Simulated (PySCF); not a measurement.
This PySCF input asks for the NMR shieldings of `[GeH3][C@@H](C)C/C(F)=C\F`, C₅H₁₀F₂Ge; the geometry comes from GFN2-xTB.

```python
import basis_set_exchange as bse
import numpy as np
from pyscf import gto, dft
from pyscf.prop import nmr

atoms = """
C    -1.367187   -1.684491    0.187771
C    -0.468266   -0.474632    0.413187
Ge   -1.573629    1.188314    0.524086
C     0.582122   -0.397984   -0.701684
C     1.494490    0.755496   -0.500695
F     0.876955    1.961107   -0.587993
C     2.788175    0.755972   -0.220295
F     3.470587   -0.393327   -0.108688
H    -1.921430   -1.580962   -0.744461
H    -0.781682   -2.602137    0.137604
H    -2.084600   -1.779047    1.001064
H     0.058611   -0.607144    1.363762
H    -2.870195    0.837060    1.193021
H    -1.908287    1.708964   -0.835404
H    -0.945462    2.274567    1.331547
H     1.174280   -1.314985   -0.734785
H     0.071247   -0.274774   -1.661624
H     3.395513    1.634321   -0.068071
"""
names = dict.fromkeys(["C", "Ge", "F", "H"], "pcSseg-1")
basis = {el: gto.basis.parse(bse.get_basis(n, elements=[el], fmt="nwchem")) for el, n in names.items()}
mol = gto.M(atom=atoms, basis=basis, charge=0, verbose=0)
mf = dft.RKS(mol, xc="PBE0")
mf.grids.level = 2
mf.grids.alignment = dft.numint.BLKSIZE   # the property module wants whole blocks of grid points
mf.conv_tol = 1e-9
mf.kernel()

calc = nmr.RKS(mf)   # GIAO
C = mf.mo_coeff
Co = C[:, mf.mo_occ > 0]
resp = mf.gen_response(singlet=True, hermi=2)
def vind(x):   # induced exchange potential for any number of trial vectors
    d = np.einsum("pi,xij,qj->xpq", C, 2 * x.reshape(-1, C.shape[1], Co.shape[1]), Co, optimize=True)
    return np.einsum("xpq,pi,qj->xij", resp(d - d.transpose(0, 2, 1)), C, Co, optimize=True).ravel()
mo1, _ = nmr.rhf.solve_mo1(calc, with_cphf=vind)
sigma = calc.kernel(mo1)
for i, s in enumerate(sigma):   # ppm
    w = np.linalg.eigvalsh((s + s.T) / 2)
    print("%2d %-2s iso %8.1f  s11 %8.1f  s22 %8.1f  s33 %8.1f" % (i, mol.atom_pure_symbol(i), w.mean(), *w))
```

Q: What are the results?

A: 
```
 0 C  iso    163.8  s11    145.4  s22    160.3  s33    185.6
 1 C  iso    163.8  s11    153.3  s22    164.8  s33    173.2
 2 Ge iso   1529.7  s11   1431.7  s22   1480.2  s33   1677.2
 3 C  iso    149.5  s11    134.5  s22    146.4  s33    167.7
 4 C  iso     19.2  s11    -66.9  s22     50.2  s33     74.4
 5 F  iso    330.7  s11    264.8  s22    335.8  s33    391.4
 6 C  iso     38.4  s11    -35.0  s22     64.3  s33     86.1
 7 F  iso    360.2  s11    296.0  s22    359.7  s33    424.7
 8 H  iso     30.6  s11     26.4  s22     28.9  s33     36.4
 9 H  iso     30.3  s11     25.3  s22     27.8  s33     37.8
10 H  iso     30.2  s11     24.8  s22     28.4  s33     37.3
11 H  iso     30.3  s11     27.2  s22     28.0  s33     35.8
12 H  iso     28.4  s11     21.2  s22     23.6  s33     40.3
13 H  iso     28.2  s11     22.0  s22     24.0  s33     38.7
14 H  iso     27.9  s11     20.8  s22     23.8  s33     39.2
15 H  iso     28.7  s11     23.9  s22     27.6  s33     34.6
16 H  iso     29.6  s11     26.6  s22     27.7  s33     34.6
17 H  iso     24.2  s11     21.8  s22     23.5  s33     27.4
```

These numbers come from an equivalent density-fitted implementation of the same equations, which agrees with the script to about 0.01 ppm for H and up to a few tenths of a ppm for heavy atoms, so last digits may differ.

Relativistic effects, spin–orbit coupling among them, are left out; they matter for Ge and for the light atoms bonded to it.

Size and cost of the density-fitted run: 210 basis functions, 55 s wall time on 1 thread of an Arm Neoverse V1, shared host; peak memory 0.95 GiB.
